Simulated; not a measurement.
Question: These are the eigenvalues of the occupied orbitals of an atom or ion with whole-number occupations (hartree). Method: scalar-relativistic Kohn-Sham, PBE, spin-polarised, spherical densities, point nucleus; computed with a radial shooting solver on a logarithmic mesh with Libxc functionals.

1s down: -4619.984
1s up: -4619.984
2s up: -876.1622
2s down: -876.1617
2p up: -718.9472
2p down: -718.9467
3s up: -225.0214
3s down: -225.0019
3p up: -181.7556
3p down: -181.7351
3d up: -146.2717
3d down: -146.2558
4s up: -59.90820
4s down: -59.89578
4p up: -45.80349
4p down: -45.79327
4d up: -32.31853
4d down: -32.30716
4f up: -18.26534
4f down: -18.24682
5s up: -15.04929
5s down: -14.98678
5p up: -10.61820
5p down: -10.53638
5d up: -6.12649
5d down: -6.02802
6s up: -3.70976
6s down: -3.61898
6p up: -2.54675
6p down: -2.47654
5f up: -1.99276
6f up: -0.68231

Which element is it, and in what charge state? The configuration may be excited. Open shells, if any, are filled with parallel spins first.

Answer: Z = 95, americium, charge +4: Am4+ in [Rn] 5f4 6f1. The list shows which subshells hold electrons but not how many an open one holds; the 1s level, -4620 hartree, gives Z - s = 96.1 by -(Z - s)^2/2, which with screening and relativity narrows Z to a few neighbours, and the depths of the outer levels then fix element, charge and occupations together.

Cost: the run behind this needed 0.49 s of wall time on one thread (processor not recorded).
